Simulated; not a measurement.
Saddle point of CH7NOSi, singlet (CH₇NOSi ([CH3][NH][SiH2][OH]) → CH₅N ([CH3][NH2]) + SiH₂O ([O][SiH2]) (still joined by a long Si–N bond); bonds formed: N2–H5; bonds broken: O4–H5; bonds weakened to dative contacts: Si1–N2), PBE0-D4/def2-TZVP structure:

```xyz
11
angstrom
Si -1.0777 0.7164 0.7798
N 0.3148 -0.4142 0.2980
C 0.7667 -0.5548 -1.0835
O 0.0241 1.6286 1.4593
H 0.7207 0.5610 0.9342
H -1.7522 1.1400 -0.4785
H -2.0393 -0.0593 1.6111
H 0.3865 -1.2834 0.8147
H 0.1321 -1.2415 -1.6479
H 0.7278 0.4221 -1.5674
H 1.7966 -0.9148 -1.1200
```

Energies are electronic, without zero-point energy. Barriers and step energies count from the start structure reached by relaxing down the imaginary mode; all methods use the PBE0-D4 structures, on which another method's saddle can fall below an end. Basis: def2-TZVPP, with def2-QZVPP for the basis limit; cores frozen in the correlated methods. B3LYP uses VWN-RPA correlation. Extrapolation: Hartree–Fock as exp(−7.88 √X), correlation as X^−2.97.

```csv
method,barrier (kcal/mol),step energy (kcal/mol)
SPW92,30.59,25.16
PBE-D4,33.33,23.70
BLYP-D4,35.61,23.28
r2SCAN-D4,36.65,25.36
B97M-V,39.94,25.44
PBE0-D4,38.00,26.88
B3LYP-D4,39.25,26.13
r2SCAN0-D4,39.98,27.80
BHLYP-D4,44.51,29.35
CAM-B3LYP-D4,40.47,27.61
wB97X-V,?,27.20
wB97M-V,40.01,27.01
B2PLYP,?,25.99
PBE-QIDH,39.92,27.62
RPA on PBE,38.81,25.12
HF,?,32.64
MP2,38.22,25.62
CCSD,42.37,27.58
CCSD(T),39.86,26.26
```

(1) Fill in the withheld barriers. (Judge from chemistry; the value comes from the calculation.)

The T1 diagnostic stays at or below 0.014.

Results:

(1) The calculation gives: HF 53.01; B2PLYP 39.28; wB97X-V 40.31 kcal/mol. Each is the energy of the saddle less that of the start structure, by the same method.

For comparison, the barrier by CCSD(T) at an estimated basis limit (MP2 extrapolated from triple and quadruple zeta, plus CCSD(T) − MP2 in triple zeta) is 39.99 kcal/mol.

Labels in which every atom is bracketed show which atoms are joined, not bond orders.

For scale, one of the runs: CCSD(T)/def2-TZVPP, 233 basis functions (an equivalent command: `dft run in.yaml --threads 4`). Time: 98 s of wall clock on 4 CPU threads; the host was shared. Peak host memory: 4.2 GiB.
